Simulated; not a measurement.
Stretching the Cd1–F2 bond in CdFI (SMILES [F][Cd][I]) (multiplicity 1 held, fragments rigid). Energies count from the point at 1.953 Å.
Geometry at that point (charge 0, multiplicity 1):
```xyz
3

Cd     0.000     0.000    -1.085
F      0.000     0.000    -3.039
I      0.000     0.000     1.499
```

| level | energy at R = 6.251 Å (kcal/mol) | cost |
|---|---|---|
| R-HF/def2-SVP | 173.74 | - |
| U-HF/def2-SVP | 62.14 | - |
| R-MP2/def2-SVP | 125.65 | - |
| U-MP2/def2-SVP | 100.95 | - |
| R-SCS-MP2/def2-SVP | 116.89 | - |
| U-SCS-MP2/def2-SVP | 98.16 | - |
| U-CCSD/def2-SVP | 93.68 | - |
| R-CCSD(T)/def2-SVP | -157.99 | - |
| U-CCSD(T)/def2-SVP | 95.11 | - |
| CASSCF(6,4)/def2-SVP | 77.86 | - |
| SC-NEVPT2 on CASSCF(6,4)/def2-SVP | 98.65 | - |
| FIC-NEVPT4(SD) on CASSCF(6,4)/def2-SVP | 94.77 | ×1 |
| FIC-MRCISD on CASSCF(6,4)/def2-SVP | 92.25 | - |
| FIC-MRCISD+Q on CASSCF(6,4)/def2-SVP | 94.81 | ×1 |

The rows run from -157.99 (R-CCSD(T)/def2-SVP) to 173.74 kcal/mol (R-HF/def2-SVP). The negative R-CCSD(T) value is a failure of the method, not the bond's true energy: on a closed-shell reference the curve turns over as the bond breaks and here falls far below the bound molecule. In def2-SVP the value moves U-HF 62.14, U-MP2 100.95, U-CCSD 93.68, U-CCSD(T) 95.11, a shift of 32.97 from U-HF to U-CCSD(T).

Restricted levels (R-, RO-) in cc, def2 and unpolarised 6-31G sets keep to the state of the molecule at rest. U- levels take the lowest unrestricted solution at each point, which mixes spins at long bonds. Active spaces are followed from a long bond inwards. Curves can end on different states.

Frozen-core correlation. Filled d and f shells under p-block atoms count as core.

Doubts at one or more of the structures used: a restricted determinant that unrestricted orbitals would lower (R-HF/def2-SVP, R-MP2/def2-SVP, R-SCS-MP2/def2-SVP, R-CCSD(T)/def2-SVP); a spin-contaminated determinant (U-HF/def2-SVP, U-MP2/def2-SVP, U-SCS-MP2/def2-SVP, U-CCSD/def2-SVP, U-CCSD(T)/def2-SVP); other coupled-cluster roots lie near (R-CCSD(T)/def2-SVP); T1 above 0.05 (R-CCSD(T)/def2-SVP); active orbitals that take no part (CASSCF(6,4)/def2-SVP, SC-NEVPT2 on CASSCF(6,4)/def2-SVP, FIC-NEVPT4(SD) on CASSCF(6,4)/def2-SVP, FIC-MRCISD on CASSCF(6,4)/def2-SVP, FIC-MRCISD+Q on CASSCF(6,4)/def2-SVP).

Programs: an electronic-structure code (Gaussian orbitals). Values without a source in brackets are computed. In def2 rows elements past Kr take small-core potentials, without spin–orbit coupling.

Costs are rough ratios of core time to FIC-NEVPT4(SD) on CASSCF(6,4)/def2-SVP (about 8 s over the structures, on one shared machine); a dash marks a level with no comparable run of its own.

The program is a first-principles code.
